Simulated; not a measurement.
Kinetic energies: the exact non-interacting value of the Kohn-Sham orbitals and orbital-free approximations, as 100 (|E| - |E exact|)/|E exact|, negative where the magnitude is too small. Species: Po66+ [Ar]; Li2+ 1s1; Sr [Kr] 5s2. Calculated with a radial shooting solver on a logarithmic mesh with Libxc functionals: non-relativistic Kohn-Sham, LDA (Slater exchange, Perdew-Wang correlation), spin-polarised, spherical densities, point nucleus. Every spin shell is full or empty, so the densities are truly spherical. Functionals are evaluated on that one density, not self-consistently.

| functional | Po66+ | Li2+ | Sr |
|---|---|---|---|
| exact (hartree) | 15782.4 | 4.38013 | 3126.99 |
| Thomas-Fermi | -6.74 | -8.47 | -5.77 |
| von Weizsacker | -53.23 | 0.00 | -54.54 |
| TF + vW | +40.03 | +91.53 | +39.70 |
| TF + vW/9 | -1.54 | +2.64 | -0.71 |
| TF + vW/5 | +2.62 | +11.53 | +3.33 |
| LC94 | -0.81 | +2.15 | +0.05 |
| APBEK | -0.74 | +2.00 | +0.12 |
| revAPBEK | -0.52 | +2.89 | +0.33 |
| Perdew 92 | -1.53 | +2.66 | -0.70 |
| Thakkar | -1.31 | +2.35 | -0.49 |
| Pearson | -1.96 | -2.42 | -1.03 |
| LKT | +21.33 | +62.44 | +21.29 |
| PG1 | +16.78 | +55.09 | +16.79 |
| Ernzerhof | -1.10 | +6.53 | -0.39 |

Timing: 3 timed runs behind this took 0.06 to 0.22 s of wall time each, on one thread (processor not recorded).
